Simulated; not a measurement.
Mc5+, 110 electrons, occupied as [Rn] 5f14 6d9 7p1 (not the ground configuration).

All-electron calculation, scalar-relativistic Kohn-Sham, PBEsol, spin-polarised, spherical densities, finite nucleus; open shells are filled with parallel spins first (spin-orbit coupling, left out, can overturn this in heavy ions); Fermi nuclear charge, rms radius 6.1 fm (estimated from 0.836 A^(1/3) + 0.57 fm). Program: a radial shooting solver on a logarithmic mesh with Libxc functionals.

Energy parts (hartree):
total: -50408.7883
kinetic: 68394.4763
electron-nucleus: -135612.4369
Hartree: 17514.8167
exchange-correlation: -705.6444

Orbitals (lengths in bohr, moments of r in powers of bohr; r(90%) holds 90 % of the orbital's charge):
| orbital | occ. | eigenvalue (hartree) | r(90%) |
|---|---|---|---|
| 1s up | 1 | -7601.494 | 0.0179 |
| 1s down | 1 | -7601.493 | 0.0179 |
| 2s up | 1 | -1570.641 | 0.0621 |
| 2s down | 1 | -1570.639 | 0.0621 |
| 2p up | 3 | -1156.650 | 0.0662 |
| 2p down | 3 | -1156.648 | 0.0662 |
| 3s up | 1 | -425.4942 | 0.152 |
| 3s down | 1 | -425.4928 | 0.152 |
| 3p up | 3 | -315.4991 | 0.170 |
| 3p down | 3 | -315.4976 | 0.170 |
| 3d up | 5 | -252.4611 | 0.162 |
| 3d down | 5 | -252.4591 | 0.162 |
| 4s up | 1 | -124.8851 | 0.313 |
| 4s down | 1 | -124.8828 | 0.313 |
| 4p up | 3 | -89.34259 | 0.357 |
| 4p down | 3 | -89.34040 | 0.357 |
| 4d up | 5 | -65.39760 | 0.377 |
| 4d down | 5 | -65.39510 | 0.377 |
| 4f up | 7 | -43.67361 | 0.368 |
| 4f down | 7 | -43.67122 | 0.368 |
| 5s up | 1 | -34.99276 | 0.603 |
| 5s down | 1 | -34.98783 | 0.603 |
| 5p up | 3 | -23.06406 | 0.707 |
| 5p down | 3 | -23.05956 | 0.707 |
| 5d up | 5 | -14.24404 | 0.808 |
| 5d down | 5 | -14.23924 | 0.807 |
| 6s up | 1 | -8.60735 | 1.21 |
| 6s down | 1 | -8.59244 | 1.20 |
| 5f up | 7 | -6.23967 | 0.979 |
| 5f down | 7 | -6.23236 | 0.977 |
| 6p up | 3 | -5.25658 | 1.51 |
| 6p down | 3 | -5.23172 | 1.51 |
| 6d up | 5 | -2.82325 | 2.00 |
| 6d down | 4 | -2.78611 | 1.99 |
| 7p up | 1 | -1.75864 | 3.29 |
| 7p down | 0 | -1.70368 | 3.30 |

The highest occupied level is 7p up at -47.855 eV. Spin moment in Bohr magnetons: 2.

Run time: the calculation behind this took 0.29 s of wall time on one thread (processor not recorded).
